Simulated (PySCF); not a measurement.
# Static response to an electric field

Species: ZnMe2(tmeda), C₈H₂₂N₂Zn (singlet state).
Cartesian coordinates in Å at the PBE0-D3(BJ)/def2-SVP level; atoms count from 1:
```
atom  x, y, z in Å
Zn1    1.1201    0.0074    0.7960
C2     0.5224   -0.0109    2.7074
H3    -0.5729    0.0004    2.8598
H4     0.9163    0.8566    3.2670
H5     0.8982   -0.9035    3.2398
C6     2.7304    0.0388   -0.3955
H7     2.5105    0.0543   -1.4791
H8     3.3815   -0.8379   -0.2284
H9     3.3617    0.9229   -0.1943
N10   -0.3481    1.4788   -0.2545
C11   -1.2236    2.0785    0.7366
C12    0.4428    2.4958   -0.9263
C13   -1.0726    0.6404   -1.2002
C14   -1.4681   -0.7006   -0.6052
N15   -0.3157   -1.5076   -0.2261
C16    0.3444   -2.1069   -1.3725
C17   -0.6680   -2.5213    0.7535
H18   -1.9315    2.7987    0.2774
H19   -0.6225    2.6031    1.4917
H20   -1.7981    1.3075    1.2652
H21   -0.1890    3.2077   -1.4953
H22    1.1596    2.0219   -1.6097
H23    1.0180    3.0649   -0.1822
H24   -0.4224    0.4799   -2.0732
H25   -1.9816    1.1513   -1.5806
H26   -2.1217   -1.2398   -1.3226
H27   -2.0721   -0.5353    0.2997
H28   -0.3113   -2.8389   -1.8871
H29    1.2600   -2.6181   -1.0453
H30    0.6489   -1.3366   -2.0916
H31   -1.4040   -3.2491    0.3553
H32    0.2346   -3.0729    1.0528
H33   -1.0802   -2.0437    1.6521
```

Level: PBE0/def2-SVPD (PySCF), static field, nuclei fixed, core orbitals frozen in the response. The polarisability tensor in these axes (au):

```
x   140.97   0.13  -2.05
y     0.13 145.31  -0.34
z    -2.05  -0.34 142.40
```

Question: Give the principal values, the mean and the anisotropy Δα = √{½[(α1 − α2)² + (α2 − α3)² + (α1 − α3)²]}.

Answer: Principal values 139.51, 143.77 and 145.39 au; mean 142.89 au = 21.17 Å³ = 23.56 × 10⁻⁴⁰ C²·m²/J; Δα = 5.26 au (4 % of the mean).

Question: What is the dipole moment, and where does it point?

Answer: (-4.04, -0.06, -2.87) D, 4.95 D in size, pointing from the negative to the positive side. Measured along this direction, the outermost atoms are H4, H9, H8 and H5 at the negative end and H25 and H26 at the positive end.

Question: Estimate the molar refractivity from the static electronic polarisability.

Answer: Lorentz–Lorenz: R = (4π/3)N_A α = 2.5225 cm³/(mol·Å³) × 21.17 Å³ = 53.4 cm³/mol, in the limit of long wavelengths.

Question: Form Σ f/ω² (atomic units) for the 15 lowest TDDFT singlets, given as eV and f, and set it beside the mean polarisability, which is this sum over all singlets: 5.30, 0.0432; 5.67, 0.0069; 5.75, 0.0002; 5.92, 0.0124; 6.00, 0.0813; 6.17, 0.0008; 6.31, 0.0031; 6.37, 0.0518; 6.49, 0.0004; 6.53, 0.0177; 6.69, 0.0418; 6.77, 0.0084; 6.78, 0.0032; 6.86, 0.0075; 6.94, 0.0896.

Answer: They add up to 6.95 au, 4.9 % of the 142.89 au; the largest single term is 1.67 au, from the state at 6.00 eV. Terms in order: 1.14, 0.16, 0.01, 0.26, 1.67, 0.02, 0.06, 0.95, 0.01, 0.31, 0.69, 0.14, 0.05, 0.12, 1.38 au. Higher excitations give the rest. The strengths listed sum to 0.368.

Question: Find the Langevin capture rate constant for H3+ (3.023 u) meeting this molecule (210.107 u), k = 2.342 × 10⁻⁹ cm³/s × √(α in Å³ / reduced mass in u).

Answer: The reduced mass is 2.98 u, so k = 6.24 × 10⁻⁹ cm³/s. The formula leaves out the permanent dipole, which adds to the capture rate.

Question: In a dilute gas of rigid molecules at 500 K, how does the orientational term μ²/3kT compare with the electronic polarisability?

Answer: In Gaussian units μ²/3kT = 118.48 Å³ against 21.17 Å³, a ratio of 5.60; the Debye molar polarisation (4π/3)N_A(α + μ²/3kT) is 352.3 cm³/mol, leaving out the vibrational part.

Question: What would n − 1 = 2πNα be for an ideal gas of these molecules at 400 K and 1 atm, electronic part alone?

Answer: N = p/kT = 1.8347 × 10¹⁹ cm⁻³, so n − 1 = 2π × N × 21.17 × 10⁻²⁴ cm³ = 2441 × 10⁻⁶ at long wavelengths, for an ideal gas.

Isolated species at its PBE0-D3(BJ)/def2-SVP geometry, gas phase.

The TDDFT PBE0/def2-SVPD run behind this (33 atoms in its input) needed 2.3 min on 2 threads of Intel Xeon 6975P-C, with a peak memory of 3.3 GiB. The host was shared with other jobs.
